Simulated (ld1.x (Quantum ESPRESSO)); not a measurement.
# Building the TM potential for neodymium (PBE, scalar-relativistic).

Input for ld1.x (Quantum ESPRESSO) 7.5:

```
&input
   title='Nd', zed=60., rel=1, dft='PBE', iswitch=3,
   config='[Xe] 4f4 5d0 6s1 6p1',
   nld=4, rlderiv=4.35, eminld=-5.0, emaxld=5.0, deld=0.02
 /
 &inputp
   pseudotype=2, tm=.true., lloc=0,
   nlcc=.true.,
   file_pseudopw='Nd.UPF', file_wfcaegen='ae.wfc', file_wfcncgen='nc.wfc', file_beta='beta', file_chi='chi'
 /
4
5P  2  1   6.00   0.00  1.95  1.95  0.0
5D  3  2   0.00   0.00  4.00  4.00  0.0
4F  4  3   4.00   0.00  0.90  0.90  0.0
5S  1  0   2.00   0.00  1.65  1.65  0.0
 &test
   configts(1)='4f4 5s2 5p6 5d0 6s1 6p1'
 /
```

Command:

```bash
ld1.x < Nd.in > Nd.out
```

Resulting log (shortened: banner, matrices, multipoles, cross overlaps and the repeated all-electron block are left out):

```
[... start of the log left out ...]
     s(5P/5P) =  1.000000  <r> =   1.7250  <r2> =    3.3803  r(max) =   1.5003
     s(4D/4D) =  1.000000  <r> =   0.7071  <r2> =    0.5803  r(max) =   0.6176
     s(4F/4F) =  1.000000  <r> =   1.1169  <r2> =    1.7694  r(max) =   0.6657
     s(5D/5D) =  1.000000  <r> =   3.1377  <r2> =   12.1227  r(max) =   2.1829
     s(6S/6S) =  1.000000  <r> =   4.3549  <r2> =   21.4859  r(max) =   3.7365
     s(6P/6P) =  1.000000  <r> =   5.8867  <r2> =   39.4753  r(max) =   4.9811

     ------------------------ End of All-electron run ------------------------

     --------------------- Generating NC pseudopotential ---------------------

      Generating local pot.: lloc=0, matching radius rcloc =   1.6500

      Computing core charge for nlcc:

       r > 0.99 : true rho core
       r < 0.99 : rho core = a sin(br)/r    a=  22.65  b=   2.70

      Integrated core pseudo-charge :  12.71

      Wfc   5P  rcut= 1.926  Using Troullier-Martins method

      Wfc   5D  rcut= 3.978  Using Troullier-Martins method

      Wfc   4F  rcut= 0.910  Using Troullier-Martins method

     ------------------- End of pseudopotential generation -------------------

     Computing logarithmic derivative in   4.36852

 %%%%%%%%%%%%%%%%%%%%%%%%%%%%%%%%%%%%%%%%%%%%%%%%%%%%%%%%%%%%%%%%%%%%%%%%%%%%%%
     Error in routine run_pseudo (1):
     Errors in PS-KS equation
 %%%%%%%%%%%%%%%%%%%%%%%%%%%%%%%%%%%%%%%%%%%%%%%%%%%%%%%%%%%%%%%%%%%%%%%%%%%%%%

     stopping ...
```

The run stopped because the pseudo-atom solver did not find the valence states with the expected number of nodes, which is the usual sign of a ghost state.

The run took about 0.67 s on one core of a shared server CPU.
